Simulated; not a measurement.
Program: an electronic-structure code. Geometries: PBE0-D4/def2-TZVP. ΔE: electronic, gas phase. CCSD(T)/CBS is the MP2 limit (def2-TZVPP, def2-QZVPP) plus CCSD(T) − MP2 in def2-TZVPP, frozen cores. This one scheme is used for every species. Functionals use def2-TZVPP. Each species was taken in one conformer, which may not be the lowest.

`OC#CC[SiH3]` + `OB(O)O` → `OB(O)OC[SiH3]` + `C#CO`  (substitution at a C–C bond)

Is it downhill or uphill in electronic energy at CCSD(T)/CBS, and by how much? (An estimate is asked.)

Computed: Uphill: ΔE = +97.8 kJ/mol.

What do these levels give: PBE-D4, ωB97X-V, ωB97M-V, r2SCAN, PBE0, HF/def2-QZVPP? (Estimate.)

The program gave: PBE-D4 99.6, ωB97X-V 94.4, ωB97M-V 95.8, r2SCAN 99.8, PBE0 104.2, HF/def2-QZVPP 95.1 kJ/mol.

Largest T1 diagnostic among the species: 0.013.

From PBE to PBE0 (25 % exact exchange), in def2-TZVPP and without D4, ΔE moves by +3.6 kJ/mol.

Wall-clock times of runs on species here: PBE0-D4/def2-TZVP vibrational analysis (2 runs), 10 s to 1.9 min each. They ran on 4 threads of Arm Neoverse V2 (where recorded). Some shared hosts; development build.
